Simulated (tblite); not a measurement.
Compound: C7H11BO.
Atom-mapped SMILES: `[CH2:1]=[CH:2][C@@H:3]1[CH2:4][CH:5]=[C:6]1[O:7][BH:8][CH3:9]` (hydrogens: H10, H11 on C1; H12 on C2; H13 on C3; H14, H15 on C4; H16 on C5; H17 on B8; H18, H19, H20 on C9)

Geometry (GFN2-xTB, Å), atoms numbered from 1 in this order:
```xyz
20
C7H11BO angstrom
C     -2.085   -0.077    1.872
C     -1.620   -0.486    0.705
C     -1.154    0.416   -0.383
C     -1.807    0.154   -1.778
C     -0.432   -0.228   -2.256
C      0.138    0.003   -1.072
O      1.404   -0.090   -0.636
B      1.842    0.154    0.609
C      3.398   -0.024    0.853
H     -2.412   -0.770    2.629
H     -2.157    0.969    2.120
H     -1.558   -1.542    0.478
H     -1.187    1.460   -0.068
H     -2.232    1.040   -2.246
H     -2.544   -0.647   -1.782
H     -0.074   -0.557   -3.213
H      1.098    0.475    1.468
H      3.977    0.525    0.114
H      3.715    0.303    1.839
H      3.683   -1.069    0.746
```

All values are computed: GFN2-xTB (tblite) harmonic vibrations without scaling, gas phase. This tight-binding method is rough: wavenumbers can miss measured ones by several per cent, in bad cases by 10 to 20. Modes of hydrogen on boron can be 10 to 20 % off. One conformer, not necessarily the lowest. The optimisation stopped once no atom felt more than 0.01 eV/Å.

Lowest wavenumbers of the output (negative numbers stand for imaginary wavenumbers):
```
mode    cm-1
  1     -97.1
  2      56.1
  3      77.3
  4      94.2
  5     128.4
  6     164.2
  7     226.7
  8     311.7
  9     345.3
 10     386.2
 11     469.7
 12     568.3
 13     631.9
 14     655.3
 15     702.7
```

Q: Is this structure a minimum?

A: No. 1 mode is imaginary beyond 20i (97i cm⁻¹), so at this level the point lies at or near a first-order saddle.

Q: Which atoms move in the imaginary mode?

A: 97i: H20 (methyl hydrogen) 31 %, H18 (methyl hydrogen) 30 %, H19 (methyl hydrogen) 26 %. These are shares of the mass-weighted motion.

Q: What is the remedy?

A: Step along that mode in both directions, optimise again with tighter thresholds and repeat the frequencies. The zero-point energy of this point (101.0 kcal/mol) counts the 53 real modes alone, and thermal corrections from it aren't those of a minimum.

Hardware: an Arm Neoverse V2 with one thread, no GPU, shared host with 96 logical CPUs at a one-minute load of 31. Cost: 0.58 s. The figure is for the frequency step alone.
